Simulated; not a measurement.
Reactions of CH7AsSi2, SMILES `[SiH3][As]1C[SiH2]1`.

Calculated with an electronic-structure code (gas phase, PBE0-D4/def2-TZVP geometries, no zero-point term in ΔE). CCSD(T)/CBS is the MP2 limit (def2-TZVPP, def2-QZVPP) plus CCSD(T) − MP2 in def2-TZVPP, frozen cores. def2 core potentials past Kr. For As, Se, Sn outer-core shells are correlated without core-valence functions, which leaves a few kJ/mol of doubt a bond. Scalar relativity is left out up to krypton. Each species was taken in one conformer, which may not be the lowest.

```csv
reaction,MP2/CBS(def2) (kcal/mol),CCSD(T)/CBS(def2) (kcal/mol)
`[SiH3][As]1C[SiH2]1` + `N[SiH2][SeH]` → `[SiH3]N[SiH2][SeH]` + `C1[SiH2][AsH]1`,-2.3,-3.1
`[SiH3][As]1C[SiH2]1` + `NB(F)F` → `FB(F)N[SiH3]` + `C1[SiH2][AsH]1`,0.7,-0.5
`[SiH3][As]1C[SiH2]1` + `O[Si](F)(Cl)O[SiH3]` → `F[Si](Cl)(O[SiH3])O[SiH3]` + `C1[SiH2][AsH]1`,-14.6,-15.7
`[SiH3][As]1C[SiH2]1` + `[AlH2][NH][SiH3]` → `[AlH2][N]([SiH3])[SiH3]` + `C1[SiH2][AsH]1`,-2.1,-2.9
`[SiH3][As]1C[SiH2]1` + `C[O][SnH]([OH])[Cl]` → `C[O][SnH]([Cl])[O][SiH3]` + `C1[SiH2][AsH]1`,-14.7,-15.7
`[SiH3][As]1C[SiH2]1` + `N=C(F)F` → `FC(F)=N[SiH3]` + `C1[SiH2][AsH]1`,-1.5,-1.8
```

Largest T1 diagnostic: 0.013, for `C[O][SnH]([OH])[Cl]`.

Wall-clock times of runs on species here: PBE0-D4/def2-TZVP vibrational analysis (9 runs), 53 s to 2.7 min each. They ran on 2 to 4 threads of various Arm Neoverse and Intel Xeon processors (where recorded). Some shared hosts; development build.
